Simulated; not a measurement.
Results of a calculation; reference values are marked as such.
All-electron atom: Ts in [Rn] 5f14 6d10 7s2 7p5 (a chosen configuration; the ground configuration is not known). Code: a radial shooting solver on a logarithmic mesh with Libxc functionals. Model: scalar-relativistic Kohn-Sham, r2SCAN, spin-polarised, spherical densities, finite nucleus; open shells are filled with parallel spins first (spin-orbit coupling, left out, can overturn this in heavy ions); meta-GGA in the generalised Kohn-Sham scheme; Fermi nuclear charge, rms radius 6.13 fm (estimated from 0.836 A^(1/3) + 0.57 fm).

Normalised radial functions P(r) = r R(r), r in bohr:

r,7s down
0.002458,0.0959
0.003386,0.0916
0.004625,0.0773
0.00637,0.0486
0.008772,0.0037
0.01198,-0.0518
0.0165,-0.1069
0.02273,-0.1315
0.03105,-0.0926
0.04276,0.0226
0.05888,0.1533
0.08044,0.1629
0.1108,-0.0294
0.1526,-0.2369
0.2084,-0.1140
0.287,0.2605
0.3921,0.2479
0.54,-0.2748
0.7436,-0.4479
1.016,0.1297
1.399,0.7758
1.927,0.8275
2.632,0.4845
3.625,0.1681
4.992,0.0331
6.819,0.0031
9.391,0.0001

7s down: eigenvalue -25.049 eV, 6 radial nodes at r = 0.00897, 0.0406, 0.107, 0.230, 0.463, 0.963 bohr, <r> = 1.87 bohr, 90 % of the charge inside 2.68 bohr.

The run behind this took 0.5 s on one thread (processor not recorded).
